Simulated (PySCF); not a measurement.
Job file and geometry (Å, from PBE0-D3(BJ)/def2-SVP) of an NMR shielding run on `[Br][Y]([Br])[Br]`, Br3Y, GIAO wB97X-D/pcSseg-1 Y:def2-TZVP NMR shielding, core potentials past Kr, else non-relativistic, gas phase in PySCF; density fitting, a coarse starting grid and PySCF grid level 2 are the driver's defaults:

```
{"job": {"kind": "nmr", "xc": "wB97X-D", "basis": {"default": "pcSseg-1", "Y": "def2-TZVP"}, "pop": false}, "charge": 0, "multiplicity": 1}
Y      0.024049    -0.000488     0.173240
Br     2.610351     0.010549     0.169207
Br    -1.323729     2.161804    -0.169446
Br    -1.310671    -2.171865    -0.173000
```

Question: Write the output of this run.

Answer: 
```
coarse grid: 30000 points
cycle   1  E = -7760.0252161701  dE = -7.804e+00  |g| = 1.686e+00  |ddm| = 4.294e+00
cycle   2  E = -7760.1652438806  dE = -1.400e-01  |g| = 1.180e+00  |ddm| = 2.508e+00
cycle   3  E = -7760.4471653253  dE = -2.819e-01  |g| = 1.944e-01  |ddm| = 1.254e+00
cycle   4  E = -7760.4521849987  dE = -5.020e-03  |g| = 4.375e-02  |ddm| = 1.793e-01
cycle   5  E = -7760.4525008724  dE = -3.159e-04  |g| = 1.558e-02  |ddm| = 5.350e-02
cycle   6  E = -7760.4526018502  dE = -1.010e-04  |g| = 2.130e-03  |ddm| = 1.956e-02
cycle   7  E = -7760.4526099355  dE = -8.085e-06  |g| = 5.168e-04  |ddm| = 7.507e-03
final grid: 53272 points
cycle   8  E = -7760.4531769526  dE = -1.704e-04  |g| = 2.563e-03  |ddm| = 6.906e-02
cycle   9  E = -7760.4531796782  dE = -2.726e-06  |g| = 1.043e-03  |ddm| = 5.669e-03
cycle  10  E = -7760.4531799399  dE = -2.617e-07  |g| = 3.316e-04  |ddm| = 2.240e-03
cycle  11  E = -7760.4531799962  dE = -5.633e-08  |g| = 1.633e-04  |ddm| = 6.582e-04
cycle  12  E = -7760.4531800073  dE = -1.111e-08  |g| = 6.220e-05  |ddm| = 3.371e-04
cycle  13  E = -7760.4531800090  dE = -1.670e-09  |g| = 1.496e-05  |ddm| = 1.111e-04
cycle  14  E = -7760.4531800092  dE = -2.401e-10  |g| = 3.230e-06  |ddm| = 6.020e-05
converged SCF energy = -7760.4531800092

GIAO shielding tensors (ppm)
atom      isotropic    diamagn.    paramagn.     s11        s22        s33       span
  0 Y          nan         nan         nan        nan        nan        nan        nan
  1 Br    1947.685    3124.450   -1176.765   1250.320   1610.566   2982.170   1731.850
  2 Br    1913.502    3124.393   -1210.891   1178.660   1582.394   2979.451   1800.791
  3 Br    1915.250    3124.395   -1209.145   1181.689   1584.553   2979.509   1797.820
```

Y is described by an effective core potential, so it has no shielding of its own here; spin–orbit effects on the atoms bonded to it, which can be large, are absent, and the values of these neighbours are rough. Relativistic effects, spin–orbit coupling among them, are left out; they matter for Br and for the light atoms bonded to it. The averaged Br atoms aren't alike in the static structure (σ from 1914 to 1948 ppm); the average presumes fast exchange among these sites.

Size and cost of the density-fitted run: 163 basis functions, 26 s wall time on 1 thread of an Arm Neoverse V2, shared host.
